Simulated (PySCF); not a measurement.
Substituent effects on chemical shifts

Parent skeleton `[SiH3:1][CH:2]1[CH:3]=[CH:4][O:5][SiH2:6]1`; one hydrogen on atom 2 is replaced by X. Hydrogens on one atom are averaged.

Computed data (PySCF): GFN2-xTB geometry, PBE0/pcSseg-1 with gauge-including orbitals. Relativity neglected, one averaged value for each set of equivalent atoms, in vacuum, a single conformation.

Shifts are taken against calculated references (same method and geometry level): ²⁹Si and ¹³C and ¹H vs TMS; H2O for ¹⁷O.

Q: Give δ (ppm) for X = C2H5, COCH3, SO3H, CH2CN, allyl, SO2CH3, CH=NH, isopropenyl, CHF2.

A: 
```
          X                               SMILES    Si1    C2     C3     C4     O5   Si6  H(Si1)  H(C3)  H(C4)
       C2H5           CC[C@]1([SiH3])C=CO[SiH2]1  -58.2  25.3  115.9  154.6  111.9   0.1    3.91   4.97   6.57
      COCH3      CC(=O)[C@@]1([SiH3])C=CO[SiH2]1  -66.3  48.0  112.5  158.4  116.7   4.4    4.00   5.33   6.74
       SO3H  O=S(=O)(O)[C@@]1([SiH3])C=CO[SiH2]1  -66.6  57.4  107.3  162.0  118.9   1.1    4.41   5.42   6.84
      CH2CN         N#CC[C@]1([SiH3])C=CO[SiH2]1  -59.3  22.7  115.1  155.7  114.3   9.9    4.14   5.04   6.57
      allyl         C=CC[C@]1([SiH3])C=CO[SiH2]1  -66.6  23.9  114.9  153.7  107.5  12.6    3.99   5.43   6.49
     SO2CH3   CS(=O)(=O)[C@]1([SiH3])C=CO[SiH2]1  -67.4  63.5  108.8  160.5  121.1   2.3    4.28   5.36   6.76
      CH=NH    [H]/N=C\[C@@]1([SiH3])C=CO[SiH2]1  -57.6  42.1  111.8  154.8  108.7   6.7    3.97   5.49   6.53
isopropenyl      C=C(C)[C@@]1([SiH3])C=CO[SiH2]1  -60.1  37.1  116.1  154.3  107.8  10.8    4.09   5.39   6.55
       CHF2       FC(F)[C@@]1([SiH3])C=CO[SiH2]1  -72.3  34.2  110.1  157.5  115.1   2.2    4.09   5.30   6.67
```

Q: Which position responds most, and to which substituents?

A: C2: from 22.7 ppm with CH2CN to 63.5 ppm with SO2CH3.

Experimental scales use liquid or dissolved standards, which lie at an offset from isolated H2O (liquid H2O: subtract about 36 ppm).

Time and hardware: 9 timed runs behind this (PBE0/pcSseg-1 NMR shielding; inputs of 17 to 21 atoms) took 39 s to 1.7 min of wall time each (median 85 s), on one thread of Arm Neoverse N1 or Arm Neoverse V1. The hosts were shared with other jobs, which can slow a run.
